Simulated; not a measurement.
Problem. All-electron atom: Pa4+ in [Rn] 5f1 (the NIST ground configuration). Method: Dirac Kohn-Sham, PBE, spin-unpolarised, spherical densities, point nucleus; open shells fill j = l - 1/2 first; computed with a radial shooting solver on a logarithmic mesh with Libxc functionals. Some entries of the table are withheld. Estimate them.

orbital,occ.,eigenvalue (hartree),r(max) (bohr),<r> (bohr)
1s1/2,2,-4146.483,0.008271,0.01386
2s1/2,2,-772.2652,0.04933,(1)
2p1/2,2,-744.2511,0.03532,0.04660
2p3/2,4,-610.9413,0.04413,0.05670
3s1/2,2,-195.2213,0.1392,0.1495
3p1/2,2,-182.5382,0.1290,0.1406
3p3/2,4,-151.9110,0.1465,0.1588
3d3/2,4,-131.8311,0.1128,(2)
3d5/2,6,-125.5855,0.1174,(3)
4s1/2,2,-50.40291,0.3101,0.3256
4p1/2,2,(4),0.3062,(5)
4p3/2,4,(6),0.3403,(7)
4d3/2,4,-27.72152,0.3284,0.3579
4d5/2,6,-26.25784,0.3382,0.3688
4f5/2,6,-14.37092,0.2887,0.3596
4f7/2,8,-13.99357,0.2931,0.3651
5s1/2,2,-12.16955,0.6471,0.6822
5p1/2,2,-9.98602,0.6670,0.7110
5p3/2,4,-8.13486,0.7386,0.7897
5d3/2,4,-4.94359,0.8015,0.8879
5d5/2,6,-4.66901,0.8251,0.9156
6s1/2,2,-2.97597,1.374,1.481
6p1/2,2,-2.32708,1.494,1.633
6p3/2,4,-1.99126,1.668,1.823
5f5/2,1,-1.40218,1.076,1.378
5f7/2,0,-1.37094,1.096,1.404

Solution. 
(1) 2s1/2 <r> (bohr): 0.05744
(2) 3d3/2 <r> (bohr): 0.1370
(3) 3d5/2 <r> (bohr): 0.1424
(4) 4p1/2 eigenvalue (hartree): -44.71666
(5) 4p1/2 <r> (bohr): 0.3242
(6) 4p3/2 eigenvalue (hartree): -36.77693
(7) 4p3/2 <r> (bohr): 0.3605

Time and hardware: the calculation behind this took 0.2 s on one thread (processor not recorded).
